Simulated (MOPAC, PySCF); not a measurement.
H₆Si₃, SMILES `[SiH2]1[SiH2][SiH2]1`, neutral singlet in the gas phase. 

Cartesian coordinates (Å):
SMILES: [SiH2]1[SiH2][SiH2]1
```xyz
9

Si    -1.1431    -0.7021    -0.0449
Si     1.1809    -0.6360    -0.0535
Si    -0.0377     1.3382     0.0983
H     -1.8458    -1.0395    -1.2982
H     -1.8316    -1.2192     1.1539
H      1.9064    -1.1129     1.1401
H      1.8922    -0.9332    -1.3120
H     -0.0535     2.0625     1.3842
H     -0.0677     2.2423    -1.0679
```
Charge 0, spin multiplicity 1.

All levels are single points at this geometry (CAM-B3LYP-D3(BJ)/def2-TZVP); Pople sets use spherical d functions. Orbital energies aren't observables, and empty levels follow the basis.

```json
[
 {"level": "CAM-B3LYP-D3(BJ)/def2-TZVP in PySCF", "HOMO (eV)": "-8.11", "LUMO (eV)": "0.08", "gap (eV)": "8.20", "dipole (D)": "0.00", "vertical IE, Delta-SCF (eV)": "8.84"},
 {"level": "PBE-D3(BJ)/def2-TZVP in PySCF", "HOMO (eV)": "-5.98", "LUMO (eV)": "-2.01", "gap (eV)": "3.97", "dipole (D)": "0.00", "vertical IE, Delta-SCF (eV)": "–"},
 {"level": "B3LYP/6-311+G** in PySCF", "HOMO (eV)": "-6.76", "LUMO (eV)": "-1.07", "gap (eV)": "5.69", "dipole (D)": "0.00", "vertical IE, Delta-SCF (eV)": "–"},
 {"level": "B3LYP/6-31G* in PySCF", "HOMO (eV)": "-6.65", "LUMO (eV)": "-0.74", "gap (eV)": "5.91", "dipole (D)": "0.00", "vertical IE, Delta-SCF (eV)": "8.81"},
 {"level": "B3LYP/LANL2DZ in PySCF", "HOMO (eV)": "-7.01", "LUMO (eV)": "-0.17", "gap (eV)": "6.83", "dipole (D)": "0.00", "vertical IE, Delta-SCF (eV)": "–"},
 {"level": "PBE/6-31G* in PySCF", "HOMO (eV)": "-5.91", "LUMO (eV)": "-1.51", "gap (eV)": "4.40", "dipole (D)": "0.00", "vertical IE, Delta-SCF (eV)": "–"},
 {"level": "HF/6-31G* in PySCF", "HOMO (eV)": "-9.07", "LUMO (eV)": "2.68", "gap (eV)": "11.75", "dipole (D)": "0.00", "vertical IE, Delta-SCF (eV)": "8.11"},
 {"level": "HF/STO-3G in PySCF", "HOMO (eV)": "-6.03", "LUMO (eV)": "9.89", "gap (eV)": "15.92", "dipole (D)": "0.00", "vertical IE, Delta-SCF (eV)": "–"},
 {"level": "PM3 in MOPAC", "HOMO (eV)": "-9.00", "LUMO (eV)": "-2.11", "gap (eV)": "6.89", "dipole (D)": "0.00", "vertical IE, Delta-SCF (eV)": "–"}
]
```
